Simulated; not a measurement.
CH₄F₂O₂Si (`OC(F)O[SiH2]F`) at its PBE0-D4/def2-TZVP geometry, where that method's forces vanish. The species carries charge 0 and has multiplicity 1.

```xyz
10

O    -0.3080   -0.8898    2.0993
C    -0.1233    0.0486    1.1447
F     1.1684    0.5378    1.1890
O    -0.3276   -0.4809   -0.1101
Si    0.0243    0.2128   -1.5581
F    -0.7400    1.6067   -1.6665
H     0.1466   -1.6954    1.8244
H    -0.7889    0.8890    1.3538
H     1.4654    0.4869   -1.7102
H    -0.5169   -0.7158   -2.5663
```

**Question.** What forces (eV/Å) does ωB97M-V/def2-TZVPP give on these atoms? (Best estimate.)

**Answer.** Computed: 
```
O1   0.021 -0.219  0.151
C2  -0.242  0.302  0.027
F3   0.180  0.046 -0.015
O4  -0.028 -0.113 -0.095
Si5  0.199 -0.176 -0.217
F6  -0.061  0.118  0.008
H7  -0.027  0.037  0.019
H8   0.069 -0.083 -0.030
H9  -0.184 -0.034  0.024
H10  0.074  0.122  0.129
```

Wall-clock times of runs on this molecule (10 atoms): PBE0-D4/def2-TZVPP single point, 2.2 s; PBE0-D4/def2-TZVP relaxation, 35 s. They ran on 4 threads of Intel Xeon Platinum 8488C. The hosts were shared, so the times are rough. The program was a development build.
